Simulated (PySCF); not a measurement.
These are PySCF with ωB97X-D3(BJ)/def2-TZVP // PBE0-D3(BJ)/def2-SVP values and carry that method's errors. Isolated molecules, 0 K electronic values unless said otherwise. Excitations are Tamm–Dancoff values on a coarser integration grid. The basis has no diffuse functions, so Rydberg states are missing or too high.

Reference species (SMILES): `o1ccc2c1cccc2` (neutral, multiplicity 1).

* **T1 excitation (TDA)**: 3.72 eV
* **brightest of the four lowest singlets (TDA)**: 7.30 eV
* **HOMO**: -8.59 eV
* **S1 oscillator strength**: 0.043

Changed species: `F[Si]1(F)C=Cc2ccccc21` (E = [Si](F)(F); the reference has E = O).

Question: What does the change do to the T1 excitation (TDA), brightest of the four lowest singlets (TDA), HOMO and S1 oscillator strength?

Answer: the T1 excitation (TDA) drops by 0.69 eV, to 3.03 eV; the brightest of the four lowest singlets (TDA) falls by 0.64 eV, to 6.66 eV; the HOMO decreases by 0.54 eV, to -9.13 eV; the S1 oscillator strength rises by 0.056, to 0.099.
